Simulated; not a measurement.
Results of a calculation; reference values are marked as such.
Task: Species: the thorium ion Th4+. Configuration: [Xe] 4f14 5d9.5 6s2 6p6 7p0.5 (fractional occupations, a model configuration). Code: a radial shooting solver on a logarithmic mesh with Libxc functionals. Model: scalar-relativistic Kohn-Sham, PW91, spin-polarised, spherical densities, point nucleus; open shells are filled with parallel spins first (spin-orbit coupling, left out, can overturn this in heavy ions). Some entries of the table are withheld. Estimate them.

| orbital | occ. | eigenvalue (eV) | <r> (bohr) | <r^2> (bohr^2) |
|---|---|---|---|---|
| 1s up | 1 | -110113.0 | 0.01408 | 0.0002779 |
| 1s down | 1 | -110113.0 | 0.01408 | 0.0002779 |
| 2s up | 1 | -20452.43 | 0.05918 | 0.004166 |
| 2s down | 1 | -20452.33 | 0.05918 | 0.004166 |
| 2p up | 3 | -17113.52 | 0.05486 | 0.003689 |
| 2p down | 3 | -17113.44 | 0.05486 | 0.003689 |
| 3s up | 1 | -5156.811 | 0.1527 | 0.02669 |
| 3s down | 1 | -5156.767 | 0.1527 | 0.02669 |
| 3p up | 3 | -4225.096 | 0.1565 | 0.02842 |
| 3p down | 3 | -4225.048 | 0.1565 | 0.02842 |
| 3d up | 5 | -3391.786 | 0.1422 | 0.02364 |
| 3d down | 5 | -3391.711 | 0.1422 | 0.02364 |
| 4s up | 1 | -1327.120 | 0.3316 | 0.1240 |
| 4s down | 1 | -1327.026 | 0.3316 | 0.1240 |
| 4p up | 3 | -1022.614 | 0.3564 | 0.1442 |
| 4p down | 3 | -1022.526 | 0.3564 | 0.1442 |
| 4d up | 5 | -707.6246 | 0.3706 | 0.1581 |
| 4d down | 5 | -707.5225 | 0.3706 | 0.1580 |
| 4f up | 7 | -370.3839 | 0.3700 | 0.1608 |
| 4f down | 7 | -370.2707 | 0.3700 | 0.1607 |
| 5s up | 1 | -323.6055 | 0.6959 | 0.5410 |
| 5s down | 1 | -323.1693 | 0.6957 | 0.5407 |
| 5p up | 3 | -230.5341 | 0.7824 | 0.6864 |
| 5p down | 3 | -230.0419 | 0.7823 | 0.6863 |
| 5d up | 5 | -130.2382 | 0.9214 | 0.9627 |
| 5d down | 4.5 | -129.7434 | 0.9218 | 0.9638 |
| 6s up | 1 | -82.4908 | 1.496 | 2.490 |
| 6s down | 1 | -82.2614 | 1.497 | 2.493 |
| 6p up | 3 | -58.3404 | (1) | 3.516 |
| 6p down | 3 | -58.1546 | (2) | 3.515 |
| 7p up | 0.5 | (3) | 3.708 | 15.23 |
| 7p down | 0 | (4) | 3.603 | 14.35 |

Result: 
(1) 6p up <r> (bohr): 1.776
(2) 6p down <r> (bohr): 1.776
(3) 7p up eigenvalue (eV): -24.1852
(4) 7p down eigenvalue (eV): -23.6860

The run behind this took 0.39 s (wall time) on one thread (processor not recorded).
